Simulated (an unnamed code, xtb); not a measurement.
## Two isomers of CH2FGaSe

We compare X, `[F][Ga]1[CH2][Se]1`, a singlet, with Y, `FC[Se][Ga]`, a singlet. Both are isolated molecules in the gas phase, relaxed with r2SCAN-D4/def2-SVP; the shapes shown needn't be the lowest conformers.

X (Å):

```xyz
6

C    -0.0667   -0.7901   -0.6465
F     1.1280    0.5081    2.4483
Ga    0.4272    0.2647    0.8807
Se   -0.6419    1.2315   -0.8721
H     0.6735   -1.0751   -1.4030
H    -0.9432   -1.4479   -0.6225
```

Y (Å):

```xyz
6

C    -1.5294    1.2243    3.4207
F    -2.5038    0.3181    2.9545
Ga   -1.9822    0.4910    0.5267
Se   -0.5106    1.9394    1.9143
H    -2.0593    2.0290    3.9500
H    -0.8729    0.6721    4.1082
```

Runs give these differences E(Y) − E(X): GFN2-xTB −16.0 kcal/mol; HF/STO-3G +11.6 kcal/mol (at GFN2-xTB geometries); r2SCAN-D4/def2-SVP//GFN2-xTB +2.9 kcal/mol.

Question: Estimate E(Y) − E(X) at the level CCSD(T)/def2-SVP + ΔMP2/def2-TZVPP.

Answer: Calculated at CCSD(T)/def2-SVP + ΔMP2/def2-TZVPP: E(Y) − E(X) = +7.4 kcal/mol, so structure X lies lower.

The same difference at several levels:

| level | geometry | E(Y) − E(X) (kcal/mol) | departure from the last row (kcal/mol) | job, with rough time for the two |
| --- | --- | --- | --- | --- |
| GFN2-xTB | GFN2-xTB | −16.0 | −23.3 | optimisation |
| HF/STO-3G | GFN2-xTB | +11.6 | +4.2 | single point, 4.1 s |
| r2SCAN-D4/def2-SVP//GFN2-xTB | GFN2-xTB | +2.9 | −4.4 | single point, 5.3 s |
| r2SCAN-D4/def2-SVP | r2SCAN-D4/def2-SVP | +3.5 | −3.9 | optimisation, 47 s |
| HF/def2-SVP | r2SCAN-D4/def2-SVP | −1.7 | −9.1 | part of the CCSD(T) run |
| MP2/def2-SVP | r2SCAN-D4/def2-SVP | +10.9 | +3.5 | part of the CCSD(T) run |
| CCSD(T)/def2-SVP | r2SCAN-D4/def2-SVP | +5.0 | −2.4 | single point |
| CCSD(T)/def2-SVP + ΔMP2/def2-TZVPP | r2SCAN-D4/def2-SVP | +7.4 |  | single point, 38 s |

As drawn, Y has 1 C–F in place of 1 F–Ga, 1 C–Ga. Structure X has a 3-membered ring, Y no ring.

GFN2-xTB, HF/def2-SVP put the two in the other order. The largest departure from CCSD(T)/def2-SVP + ΔMP2/def2-TZVPP is that of GFN2-xTB, 23.3 kcal/mol. The last row adds to CCSD(T) the change of the MP2 difference between the two basis sets, here +2.4 kcal/mol.

With harmonic frequencies from r2SCAN-D4/def2-SVP (ideal gas, rigid rotor, one conformer each, 298.15 K, 1 atm): the zero-point term adds +1.4 kcal/mol; ΔH is +8.8 and ΔG +8.3 kcal/mol.

The correlated steps freeze 20 core orbitals; the filled d shell of Ga and Se is correlated, in a basis made for valence electrons. Codes used: unnamed code, xtb 6.7.1; the last row on 2 threads of Arm Neoverse V1 on a shared host.
